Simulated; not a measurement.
Problem. Coulomb parameter of the 4f shell of the holmium ion Ho+ in the model configuration [Xe] 4f9.5 5d1.5 6s1, as a second difference U = [E(n + 1) + E(n - 1) - 2 E(n)] / (1)^2 with all orbitals relaxed. "Bare": the charge of the atom changes with n. "Screened": the 5d shell takes up the change at fixed total charge, which measures U(4f,4f) + U(5d,5d) - 2 U(4f,5d). All-electron calculation, Dirac Kohn-Sham, PBE, spin-unpolarised, spherical densities, point nucleus; open shells are shared between the two j in proportion to 2j + 1. Program: a radial shooting solver on a logarithmic mesh with Libxc functionals. Estimate both.

Solution. U(bare) = 16.246 eV, U(screened by 5d) = 5.611 eV, against the Slater integral F0(4f,4f) = 32.588 eV with frozen orbitals.

Cost: 5 timed runs behind this took 0.17 to 0.21 s of wall time each (median 0.18 s), on one thread (processor not recorded).
